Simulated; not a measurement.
Results of a calculation; reference values are marked as such.
Correlation energies from several functionals, in hartree. Species: Rb [Kr] 5s1; Cr [Ar] 3d5 4s1; Rg [Rn] 5f14 6d10 7s1; Tc+ [Kr] 4d5 5s1. Code: a radial shooting solver on a logarithmic mesh with Libxc functionals. Model: non-relativistic Kohn-Sham, PBE, spin-polarised, spherical densities, point nucleus. Every spin shell is full or empty, so the densities are truly spherical. Functionals are evaluated on that one density, not self-consistently.

functional,Rb,Cr,Rg,Tc+
PW92,-3.3448,-1.9372,-12.087,-3.8810
VWN5,-3.3598,-1.9469,-12.133,-3.8990
PZ,-3.3428,-1.9270,-12.103,-3.8727
Wigner,-1.9277,-1.1087,-6.0209,-2.0915
Chachiyo,-3.2971,-1.9004,-11.967,-3.8238
PBE,-1.7989,-0.98345,-7.3495,-2.1176
PBEsol,-2.0551,-1.1357,-8.1628,-2.4084
AM05,-3.0923,-1.7754,-11.469,-3.6064
OP (B88),-1.7203,-0.96754,-6.1180,-1.9626
TPSS,-1.8008,-0.98359,-7.3429,-2.1154
r2SCAN,-1.8132,-1.0007,-7.4001,-2.1350
B95,-2.1632,-1.1539,-9.1889,-2.5573

Timing: 4 timed runs behind this needed 0.25 to 0.54 s of wall time each, on one thread (processor not recorded).
